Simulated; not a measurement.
The numbers below are computed, except where a source is named.
Kinetic energies: the exact non-interacting value of the Kohn-Sham orbitals and orbital-free approximations, as 100 (|E| - |E exact|)/|E exact|, negative where the magnitude is too small. Species: Hs15+ [Rn] 5f7; Am [Rn] 5f7 7s2; P4+ [Ne] 3s1. Level of theory: non-relativistic Kohn-Sham, r2SCAN, spin-polarised, spherical densities, point nucleus; meta-GGA in the generalised Kohn-Sham scheme (a radial shooting solver on a logarithmic mesh with Libxc functionals). Every spin shell is full or empty, so the densities are truly spherical. Functionals are evaluated on that one density, not self-consistently.

functional         Hs15+       Am      P4+
exact (hartree)  37474.3  27695.5  336.783
Thomas-Fermi       -4.20    -4.35    -7.37
von Weizsacker    -67.90   -66.58   -37.07
TF + vW           +27.90   +29.07   +55.56
APBEK              +0.05    +0.07    +0.40
Perdew 92          -0.63    -0.63    -0.36
PG1               +11.10   +11.63   +26.30
DePristo-Kress     -0.20    -0.18    +0.20
Ernzerhof          -0.45    -0.44    +0.38

Time and hardware: 3 timed runs behind this took 0.17 to 1.2 s of wall time each, on one thread (processor not recorded).
